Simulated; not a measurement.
Correlation energies from several functionals, in hartree. Species: Ag [Kr] 4d10 5s1; Mt4+ [Rn] 5f14 6d5; Mg10+ [He]; La39+ [Ar]; N [He] 2s2 2p3. All-electron calculation, non-relativistic Kohn-Sham, PBE, spin-polarised, spherical densities, point nucleus. Program: a radial shooting solver on a logarithmic mesh with Libxc functionals. Every spin shell is full or empty, so the densities are truly spherical. Functionals are evaluated on that one density, not self-consistently.

\begin{tabular}{lrrrrr}
functional & Ag & Mt4+ & Mg10+ & La39+ & N \\ \hline
PW92 & -4.4414 & -11.601 & -0.21241 & -2.1953 & -0.42616 \\
VWN5 & -4.4611 & -11.646 & -0.21339 & -2.2031 & -0.42858 \\
PZ & -4.4389 & -11.612 & -0.21250 & -2.2011 & -0.42060 \\
Wigner & -2.4918 & -5.6431 & -0.10992 & -0.99870 & -0.26713 \\
Chachiyo & -4.3811 & -11.485 & -0.21007 & -2.1792 & -0.41254 \\
PBEsol & -2.8002 & -7.7940 & -0.062138 & -1.0415 & -0.21466 \\
LYP & -2.3649 & -5.9026 & -0.050280 & -0.93730 & -0.19242 \\
P86 & -2.8016 & -7.8343 & -0.096155 & -1.2783 & -0.19573 \\
PW91 & -2.6706 & -7.5027 & -0.063084 & -1.0402 & -0.19689 \\
OP (B88) & -2.2945 & -5.8282 & -0.077983 & -0.94474 & -0.19313 \\
revTPSS & -2.5046 & -7.0517 & -0.050856 & -0.90107 & -0.19172 \\
SCAN & -2.4758 & -7.0544 & -0.044338 & -0.88866 & -0.18043 \\
r2SCAN & -2.4898 & -7.0526 & -0.044338 & -0.89697 & -0.18149 \\
B95 & -2.9952 & -8.8045 & -0.078009 & -1.3365 & -0.19051 \\
Tao-Mo & -2.3864 & -6.8931 & -0.033288 & -0.83647 & -0.15232 \\
\end{tabular}

Run times: 5 timed runs behind this took 0.07 to 0.37 s of wall time each (median 0.13 s), on one thread (processor not recorded).
